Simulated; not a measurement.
Values are calculated unless marked as measured or tabulated.
All-electron atom: U+ in [Rn] 5f3 7s2.

Level of theory: scalar-relativistic Kohn-Sham, PBE, spin-unpolarised, spherical densities, finite nucleus; Fermi nuclear charge, rms radius 5.8571 fm (a radial shooting solver on a logarithmic mesh with Libxc functionals).

Energy parts (hartree):
| part | energy |
|---|---|
| total | -27961.1959 |
| kinetic | 32836.7017 |
| electron-nucleus | -70712.1263 |
| Hartree | 10385.6253 |
| exchange-correlation | -471.3965 |

Orbitals (lengths in bohr, moments of r in powers of bohr):
orbital  occ.  eigenvalue (hartree)       <r^4>
1s          2             -4260.241   1.961e-07
2s          2             -796.8938  0.00002685
2p          6             -662.6285  0.00002441
3s          2             -201.4234   0.0009469
3p          6             -164.1244    0.001128
3d         10             -131.6357   0.0008712
4s          2             -51.52969     0.01915
4p          6             -39.33702     0.02658
4d         10             -27.02405     0.03345
4f         14             -13.97296     0.03872
5s          2             -11.65511      0.3470
5p          6              -7.88760      0.5727
5d         10              -3.91033       1.188
5f          3              -0.39275       15.77
6s          2              -2.02878       8.326
6p          6              -1.12311       20.02
7s          2              -0.36408       338.4

The highest occupied level is 7s at -9.907 eV. The density falls to 0.001 e/bohr^3 at r = 4.98 bohr.

Time and hardware: the run behind this needed 0.19 s (wall time) on one thread (processor not recorded).
